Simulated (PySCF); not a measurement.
**Spin states and ions at one geometry of Bi(CH3)2F3**

PySCF 2.14.0, RKS PBE, Bi def2-SVP with ECP60, C def2-SVP, H def2-SVP, F def2-SVP; non-relativistic Hamiltonian with scalar-relativistic core potentials where named; density fitting; no spin-orbit coupling; singlets restricted, open shells unrestricted. The geometry is relaxed for charge 0, singlet, vacuum:

```xyz
12

Bi    0.0000    0.0000    0.0000
C     0.0000    0.0000    2.2559
H    -0.7803    0.7340    2.5184
H    -0.2455   -1.0428    2.5184
H     1.0258    0.3087    2.5184
C     0.0000    0.0000   -2.2559
H    -0.7803    0.7340   -2.5184
H     1.0258    0.3087   -2.5184
H    -0.2455   -1.0428   -2.5184
F     2.0059    0.5872    0.0000
F    -1.5115    1.4436    0.0000
F    -0.4944   -2.0308    0.0000
```

Energies count from the relaxed state; an electron taken off or put on is at rest in vacuum. Charges and spins are Mulliken's.

Order these states by energy, lowest first.
A. charge -1, doublet, vacuum
B. charge 0, triplet, vacuum
C. charge 0, singlet, vacuum
D. charge +1, doublet, vacuum

A (-0.90 eV), C (0.00 eV), B (3.38 eV), D (10.24 eV).

How do charge and spin on the first atom follow?


```tsv
state	spin squared	charge on Bi1 (e)	spin on Bi1 (e)	dipole about the centre of mass (D)
charge 0, singlet, vacuum	0.00	1.11	0.00	0.00
charge 0, triplet, vacuum	2.00	1.04	0.21	0.00
charge +1, doublet, vacuum	0.75	1.23	0.02	0.01
charge -1, doublet, vacuum	0.75	0.98	0.16	0.00
```

With an electron taken off (doublet) the charges change, summed by element, by Bi +0.12 e, C +0.06 e, H +0.35 e, F +0.47 e. The vertical ionisation energy is 10.24 eV, against −ε(HOMO) = 7.27 eV of the relaxed state. The level lies 3.0 eV too high, as is usual for semilocal functionals and global hybrids, which keep a self-interaction error.

With an electron put on (doublet) the charges change, summed by element, by Bi -0.13 e, C -0.13 e, H -0.52 e, F -0.22 e. The vertical electron affinity is 0.90 eV, against −ε(LUMO) = 3.72 eV of the relaxed state. The basis has no diffuse functions, which an added electron needs. The added electron's level lies above zero.

Open shells may have lower solutions than those found.

No frequency check is given that shows the relaxed geometry to be a minimum, and it was reached by following one of several unstable modes of a saddle point.

Run times: 5 timed runs behind this (inputs of 12 atoms) took 8.6 s to 2.2 min of wall time each (median 12 s), on 2 threads of AMD EPYC 7R43 (Zen 3). The hosts were shared with other jobs.
